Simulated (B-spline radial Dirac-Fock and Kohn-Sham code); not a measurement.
Kβ1 (K-M3) energies across the elements Pt to At

Model: relaxed Dirac-Fock hole states (ΔSCF) with Breit and QED corrections and a finite nucleus. Program: a radial B-spline solver. Free neutral atoms. Electron correlation is not included.

```csv
Z,element,energy (eV),wavelength (Å)
78,Pt,75738.8,0.16370
79,Au,77969.9,0.15902
80,Hg,80244.4,0.15451
81,Tl,82563.6,0.15017
82,Pb,84927.9,0.14599
83,Bi,87338.6,0.14196
84,Po,89796.0,0.13807
85,At,92303.1,0.13432
```

Question: How well does Moseley's law, √E linear in Z, describe these energies?

Answer: A straight-line fit gives √(E/eV) = 4.0863·(Z − 10.67). The slope squared is 1.2273 Ry, against 0.8889 Ry for a hydrogen-like ion. The residuals, fit less computed, are Pt -40.7, Au -6.6, Hg +17.6, Tl +30.5, Pb +31.6, Bi +19.8, Po -5.4, At -46.9 eV.
